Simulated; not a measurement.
Reaction (formal exchange of groups at a B–N bond): `BN(B)[SiH2]C` + `O=CCO` → `BC(=O)CO` + `BN[SiH2]C`

Gas-phase electronic energies from the program, PBE0-D4/def2-TZVP geometries. CCSD(T)/CBS adds triple-zeta CCSD(T) − MP2 to the extrapolated MP2 energy (def2 sets, frozen cores). This one scheme is used for every species. Functionals use def2-TZVPP. B3LYP here is the variant with VWN-RPA as its local correlation; programs differ in this. HSE06 is defined as in plane-wave codes. One conformer a species, not always the lowest. Close contacts that the SMILES don't draw, and that count in the energies: O···B 1.73 Å in `BC(=O)CO`.

```tsv
level	ΔE (kJ/mol)	difference from CCSD(T)/CBS
r2SCAN-D4	78.2	-9.8
PBE0-D4	78.1	-9.9
B3LYP-D4	87.4	-0.6
r2SCANh-D4	80.4	-7.6
HSE06-D4	77.8	-10.2
BHLYP-D4	97.0	9.0
CAM-B3LYP-D4	86.2	-1.8
BLYP	79.2	-8.8
PBE0	76.5	-11.5
r2SCANh	79.9	-8.1
LC-ωPBE	73.9	-14.1
RPA@PBE/def2-TZVPP	83.2	-4.8
HF/def2-TZVPP	112.5	24.5
SCS-MP2/def2-TZVPP	90.4	2.4
HF/CBS(def2)	114.1	26.1
CCSD/CBS(def2)	91.3	3.3
CCSD(T)/CBS	88.0	0
```

Largest T1 diagnostic among the species: 0.014.

In def2-TZVPP, CCSD(T) changes the Hartree–Fock value by −26.5 kJ/mol (the triples alone add −3.3 kJ/mol) and MP2 changes it by −23.8 kJ/mol. From r2SCAN to r2SCAN0 (25 % exact exchange), in def2-TZVPP and without D4, ΔE moves by +5.5 kJ/mol.

CCSD(T)/CBS has its own doubt, a few kJ/mol and more with outer-core shells, so smaller differences from it don't rank the levels.

Wall-clock times of runs on species here (8 to 14 atoms): LC-wPBE/def2-TZVPP single point (4 runs), 1.9 to 4.2 s each; CAM-B3LYP-D4/def2-TZVPP single point (4 runs), 2.4 to 5.5 s each; r2SCAN-D4/def2-TZVPP single point (4 runs), 3.8 to 8 s each; PBE0-D4/def2-TZVP vibrational analysis (4 runs), 70 s to 3.8 min each. They ran on 2 to 4 threads of Arm Neoverse V1 or Arm Neoverse V2 (where recorded). Some hosts were shared with other jobs. The program was a development build.
